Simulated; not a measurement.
Valence configurations of Ts (all share [Rn]). Calculated with a radial shooting solver on a logarithmic mesh with Libxc functionals: scalar-relativistic Kohn-Sham, SCAN, spin-polarised, spherical densities, finite nucleus; open shells are filled with parallel spins first (spin-orbit coupling, left out, can overturn this in heavy ions); meta-GGA in the generalised Kohn-Sham scheme; Fermi nuclear charge, rms radius 6.13 fm (estimated from 0.836 A^(1/3) + 0.57 fm). Energies are relative to 5f14 6d10 7s2 7p5; eigenvalues in eV for spin up.

valence                E (eV)  moment (Bohr magnetons)    e(5f)    e(6d)   e(7p)    e(7s)
5f14 6d10 7s2 7p5       0.000                        1  -140.90  -31.509  -6.868  -24.871
5f14 6d10 7s1.5 7p5.5   9.366                        1  -142.04  -32.491  -7.156  -25.608
5f14 6d9.5 7s2 7p5.5   13.012                        1  -143.37  -33.419  -7.162  -25.885
5f14 6d9 7s2 7p6       26.424                        1  -145.79  -35.252  -7.413  -26.817
5f13.5 6d10 7s2 7p5.5  68.848                        1  -147.44  -34.018  -7.190  -26.057

A standard periodic table (an extrapolation for this element) lists [Rn] 5f14 6d10 7s2 7p5 as the ground configuration; this level of theory agrees among the configurations tried. The energies are those of spherical high-spin densities, not of single terms.

Cost: 5 timed runs behind this took 0.38 to 0.47 s of wall time each (median 0.43 s), on one thread (processor not recorded).
